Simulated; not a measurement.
Consider the substitution at a C–Si bond: `BOC[SiH2]C` + `[CH3][GeH]([SH])[Cl]` → `C[S][GeH]([CH3])[Cl]` + `BOC[SiH3]`.

Computed with an electronic-structure code on PBE0-D4/def2-TZVP structures; ΔE is electronic, products minus reactants. CCSD(T)/CBS adds triple-zeta CCSD(T) − MP2 to the extrapolated MP2 energy (def2 sets, frozen cores). Functionals use def2-TZVPP. B3LYP here is the variant with VWN-RPA as its local correlation; programs differ in this. HSE06 is defined as in plane-wave codes. For Ge outer-core shells are correlated without core-valence functions, which leaves a few kJ/mol of doubt a bond. Scalar relativity is left out up to krypton. Each species was taken in one conformer, which may not be the lowest.

`BOC[SiH2]C`:

Cartesian coordinates in Å:
```
B 1.019 -1.356 1.945
O 0.755 -0.243 1.248
C -0.576 0.167 0.940
Si -0.863 0.079 -0.930
C 0.401 1.105 -1.842
H 0.119 -2.037 2.363
H 2.172 -1.621 2.123
H -1.302 -0.454 1.478
H -0.697 1.197 1.292
H -2.247 0.565 -1.191
H -0.776 -1.350 -1.342
H 0.310 2.161 -1.577
H 0.276 1.014 -2.923
H 1.410 0.775 -1.584
```

`[CH3][GeH]([SH])[Cl]`:

Z-matrix (Å, degrees):
```
C
Ge 1 1.938
H 1 1.091 2 109.7
H 1 1.090 2 109.6 3 -120.5
H 1 1.090 2 109.5 3 120.0
S 2 2.212 1 112.3 3 -60.1
Cl 2 2.165 1 106.5 3 179.5
H 2 1.534 1 115.4 3 61.2
H 6 1.344 2 93.9 1 -46.9
```

`C[S][GeH]([CH3])[Cl]`:

```xyz
12

C     2.077   -0.324   -0.481
S     1.085    1.131   -0.927
Ge   -0.916    0.248   -0.612
C    -1.393    0.079    1.262
Cl   -2.302    1.629   -1.517
H     3.116   -0.057   -0.671
H     1.973   -0.579    0.574
H     1.822   -1.185   -1.100
H    -1.015   -1.086   -1.378
H    -1.351    1.061    1.733
H    -2.402   -0.325    1.352
H    -0.694   -0.591    1.765
```

`BOC[SiH3]`:

Z-matrix (Å, degrees):
```
C
O 1 1.424
Si 1 1.893 2 110.3
H 1 1.094 2 107.9 3 120.2
H 1 1.097 2 110.5 3 -122.4
B 2 1.340 1 122.3 3 113.9
H 3 1.484 1 110.2 2 58.9
H 3 1.486 1 109.3 2 -61.6
H 3 1.488 1 108.5 2 178.9
H 6 1.196 2 116.8 1 -179.0
H 6 1.203 2 120.2 1 1.1
```

| level | ΔE (kcal/mol) | difference from CCSD(T)/CBS |
| --- | --- | --- |
| LDA (SPW92) | 15.7 | 0.7 |
| PBE-D4 | 14.7 | -0.3 |
| revPBE-D4 | 14.0 | -1.0 |
| BLYP-D4 | 14.2 | -0.8 |
| r2SCAN-D4 | 15.8 | 0.8 |
| B97M-V | 16.1 | 1.1 |
| PBE0-D4 | 15.2 | 0.2 |
| B3LYP-D4 | 14.7 | -0.3 |
| r2SCANh-D4 | 15.9 | 0.9 |
| HSE06-D4 | 15.2 | 0.2 |
| BHLYP-D4 | 15.0 | 0.0 |
| CAM-B3LYP-D4 | 15.3 | 0.3 |
| ωB97X-V | 14.9 | -0.1 |
| ωB97M-V | 15.7 | 0.7 |
| B2PLYP | 15.1 | 0.1 |
| PBE-QIDH | 15.4 | 0.4 |
| PBE | 14.9 | -0.1 |
| revPBE | 14.7 | -0.3 |
| BLYP | 14.6 | -0.4 |
| r2SCAN | 15.9 | 0.9 |
| B3LYP | 15.0 | 0.0 |
| r2SCAN0 | 15.9 | 0.9 |
| HSE06 | 15.3 | 0.3 |
| CAM-B3LYP | 15.5 | 0.5 |
| LC-ωPBE | 15.8 | 0.8 |
| RPA@PBE/def2-TZVPP | 14.2 | -0.8 |
| HF/def2-SVP | 15.7 | 0.7 |
| MP2/def2-SVP | 15.4 | 0.4 |
| CCSD/def2-SVP | 15.2 | 0.2 |
| CCSD(T)/def2-SVP | 15.0 | 0.0 |
| HF/def2-TZVPP | 14.7 | -0.3 |
| MP2/def2-TZVPP | 15.2 | 0.2 |
| SCS-MP2/def2-TZVPP | 14.6 | -0.4 |
| CCSD/def2-TZVPP | 15.4 | 0.4 |
| CCSD(T)/def2-TZVPP | 15.2 | 0.2 |
| HF/def2-QZVPP | 14.7 | -0.3 |
| MP2/def2-QZVPP | 15.1 | 0.1 |
| SCS-MP2/def2-QZVPP | 14.5 | -0.5 |
| MP2/CBS(def2) | 15.0 | 0.0 |
| CCSD/CBS(def2) | 15.2 | 0.2 |
| CCSD(T)/CBS | 15.0 | 0 |

Largest T1 diagnostic among the species: 0.014.

Leaving LDA and LC-ωPBE aside and taking each functional with its dispersion term where it has one, the values spread over 2.1 kcal/mol, from revPBE-D4 to B97M-V. LDA lies +0.8 kcal/mol from PBE without D4.

CCSD(T)/CBS has its own doubt, a few kJ/mol and more with outer-core shells, so smaller differences from it don't rank the levels.

Wall-clock times of runs on species here (9 to 14 atoms): BLYP-D4/def2-TZVPP single point (4 runs), 2.8 to 3.3 s each on 2 to 4 threads, plus one NVIDIA H100 GPU for one of the runs; LC-wPBE/def2-TZVPP single point (4 runs), 3.3 to 5.5 s each on 2 to 4 threads, plus one NVIDIA H100 GPU for one of the runs; r2SCAN-D4/def2-TZVPP single point (4 runs), 3.8 to 6 s each on 2 to 4 threads, plus one NVIDIA H100 GPU for one of the runs; wB97X-V/def2-TZVPP single point (4 runs), 7 to 11 s each on 2 to 4 threads, plus one NVIDIA H100 GPU for one of the runs; PBE0-D4/def2-TZVP relaxation (4 runs), 9 to 38 s each on 2 to 4 threads, plus one NVIDIA H100 GPU for 2 of the runs; CCSD(T)/def2-QZVPP single point, 5.9 min on one NVIDIA H100 GPU, with 3 threads. They ran on AMD EPYC 7R13 or Arm Neoverse V1 (where recorded). Some hosts and some GPUs were shared, so the times are rough. The program was a development build.
